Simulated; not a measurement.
Species: U4+. Configuration: [Rn] 5f2.

Calculated with a radial shooting solver on a logarithmic mesh with Libxc functionals: Dirac Kohn-Sham, PBEsol, spin-unpolarised, spherical densities, finite nucleus; open shells are shared between the two j in proportion to 2j + 1; Fermi nuclear charge, rms radius 5.8571 fm.

Energy parts (eV):
| part | energy |
|---|---|
| total | -763427.11 |
| kinetic | 933382.54 |
| electron-nucleus | -1965515.42 |
| Hartree | 281501.18 |
| exchange-correlation | -12795.41 |

Orbitals (lengths in bohr, moments of r in powers of bohr; r(90%) holds 90 % of the orbital's charge):
orbital      occ.  eigenvalue (eV)      <r^2>  r(90%)   <1/r>
1s1/2           2        -115647.1  0.0002623  0.0253   122.4
2s1/2           2        -21632.44   0.003862  0.0895   30.95
2p1/2           2        -20885.37   0.002658  0.0775   30.94
2p3/2           4        -17060.74   0.003822  0.0910   22.78
3s1/2           2        -5489.745    0.02498   0.217   11.27
3p1/2           2        -5144.659    0.02242   0.209   11.18
3p3/2           4        -4263.577    0.02854   0.235   9.028
3d3/2           4        -3707.831    0.02142   0.210   8.933
3d5/2           6        -3528.943    0.02304   0.217   8.497
4s1/2           2        -1427.023     0.1159   0.459   4.831
4p1/2           2        -1270.579     0.1155   0.462   4.725
4p3/2           4        -1040.766     0.1431   0.513   3.982
4d3/2           4        -789.0994     0.1426   0.521   3.802
4d5/2           6        -746.8078     0.1514   0.537   3.649
4f5/2           6        -416.0472     0.1452   0.546   3.383
4f7/2           8        -405.0276     0.1496   0.554   3.325
5s1/2           2        -346.8623     0.4984   0.943   2.145
5p1/2           2        -285.9049     0.5412   0.988   2.035
5p3/2           4        -231.3225     0.6704    1.10   1.760
5d3/2           4        -141.4711     0.8491    1.26   1.540
5d5/2           6        -133.3297     0.9042    1.30   1.483
5f5/2    0.857143         -40.1337      2.056    2.06  0.9942
5f7/2     1.14286         -39.1569      2.139    2.10  0.9738
6s1/2           2         -83.8287      2.327    2.04  0.9227
6p1/2           2         -65.5135      2.828    2.26  0.8291
6p3/2           4         -55.5892      3.546    2.53  0.7243
6d3/2           0         -33.1972      5.937    3.32  0.5530
6d5/2           0         -32.1424      6.290    3.42  0.5358
7s1/2           0         -30.1683      10.26    4.25  0.4242
7p1/2           0         -24.8336      12.94    4.78  0.3771
7p3/2           0         -22.5008      15.40    5.20  0.3435

The highest occupied level is 5f7/2 at -39.157 eV. Summed over all electrons, <r^2> = 47.33 bohr^2, which gives a Langevin (diamagnetic) susceptibility term of -37.5 x 10^-6 cm^3/mol. The electron density at the nucleus is 6.126e+06 e/bohr^3. The density falls to 0.001 e/bohr^3 at r = 3.43 bohr. For comparison, the ionisation energy in NIST's Atomic Spectra Database is 46 eV (theoretical). In exact Kohn-Sham theory the highest level is minus the ionisation energy, but local and semilocal functionals leave it too shallow, through self-interaction and a potential that decays too fast; potentials with the right tail come closer.

Beside tabulated values, note that spin-unpolarised runs miss the spin-polarisation part of the exchange energy of open shells.

Cost: the run behind this took 0.2 s of wall time on one thread (processor not recorded).
